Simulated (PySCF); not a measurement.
Values are calculated unless marked as measured or tabulated.
SiGeH5O3

SiGeH5O3 is a small molecule (built as: Si site whose three back bonds go to OGeH3, OH, OH), neutral, doublet. The structure, one conformer, was relaxed in the gas phase by PBE0-D3(BJ)/def2-SVP. No frequency run checks that it is a minimum.

SMILES: O[Si](O)[O][GeH3]

Coordinates in Å:
```
Si1     1.183   -0.209   -0.652
O2     -0.222    0.643   -0.748
Ge3    -1.814    0.344    0.022
O4      2.398    0.592    0.162
O5      0.821   -1.549    0.267
H6     -2.701    1.503   -0.457
H7     -2.355   -1.009   -0.465
H8     -1.646    0.366    1.550
H9      2.808    1.324   -0.311
H10     1.569   -2.031    0.634
```

EPR values by unrestricted B3LYP, IGLO-III on O Si, def2-TZVP-core on Ge, pcH-1 on H (-core: s and p functions uncontracted, three tight s functions added).

Predict g and the largest hyperfine couplings. Where does the spin sit?

g = 2.0006, 2.0020, 2.0028. The spin sits on Si1 (85 %, bonded to 3 O) by Mulliken populations.
```csv
atom,isotope,isotropic (MHz),"dipolar, principal values (MHz)"
Si1,29Si,-1034.4,"-107.8, 53.2, 54.6"
O2,17O,-99.6,"-18.2, 8.7, 9.5"
O4,17O,-42.8,"-35.9, 17.3, 18.6"
O5,17O,-44.8,"-26.8, 13.0, 13.8"
H9,1H,-8.1,"-11.5, -4.2, 15.7"
H10,1H,-5.2,"-8.4, -3.1, 11.5"
```

How do the isotropic couplings move with BHandHLYP?

Si1 -1034.4 to -1066.8 MHz, O2 -99.6 to -95.6 MHz, O4 -42.8 to -45.9 MHz, O5 -44.8 to -47.6 MHz.

Hyperfine couplings lack scalar relativity, which matters from Cu on.

Two timed runs behind this (inputs of 10 atoms) needed 1.9 min of wall time each, on one thread of Arm Neoverse V1. The hosts were shared with other jobs.
